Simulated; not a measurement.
The numbers below are computed, except where a source is named.
All-electron atom: neutral moscovium in [Rn] 5f14 6d8 7s2 7p3 6f2 (a chosen configuration; the ground configuration is not known). Code: a radial shooting solver on a logarithmic mesh with Libxc functionals. Model: Dirac Kohn-Sham, PBEsol, spin-unpolarised, spherical densities, finite nucleus; open shells fill j = l - 1/2 first; Fermi nuclear charge, rms radius 6.1 fm (estimated from 0.836 A^(1/3) + 0.57 fm).

Unscreened Slater integrals over Kohn-Sham orbitals (hartree). Large and small components are both included. Empty in this configuration: 7d3/2.

F0(6f5/2,6f5/2): 0.093385
F2(6f5/2,6f5/2): 0.043631
F4(6f5/2,6f5/2): 0.027514
F0(6f5/2,7p3/2): 0.12877
F2(6f5/2,7p3/2): 0.032219
G2(6f5/2,7p3/2): 0.019621
G4(6f5/2,7p3/2): 0.012891
F0(6f5/2,7p1/2): 0.13140
G2(6f5/2,7p1/2): 0.014201
F0(6f5/2,7s1/2): 0.13239
G3(6f5/2,7s1/2): 0.0091200
F0(6f5/2,7d3/2): 0.11845
F2(6f5/2,7d3/2): 0.044999
G1(6f5/2,7d3/2): 0.049146
G3(6f5/2,7d3/2): 0.028415
F0(7p3/2,7p3/2): 0.31368
F2(7p3/2,7p3/2): 0.17280
F0(7p3/2,7p1/2): 0.34765
G2(7p3/2,7p1/2): 0.15658
F0(7p3/2,7s1/2): 0.36117
G1(7p3/2,7s1/2): 0.15851
F0(7p3/2,7d3/2): 0.22213
F2(7p3/2,7d3/2): 0.097177
G1(7p3/2,7d3/2): 0.097516
G3(7p3/2,7d3/2): 0.061072
F0(7p1/2,7p1/2): 0.40383
F0(7p1/2,7s1/2): 0.42915
G1(7p1/2,7s1/2): 0.29219
F0(7p1/2,7d3/2): 0.23095
G1(7p1/2,7d3/2): 0.046289
F0(7s1/2,7s1/2): 0.46170
F0(7s1/2,7d3/2): 0.23415
G2(7s1/2,7d3/2): 0.021005
F0(7d3/2,7d3/2): 0.18401
F2(7d3/2,7d3/2): 0.095969

The run behind this took 0.42 s of wall time on one thread (processor not recorded).
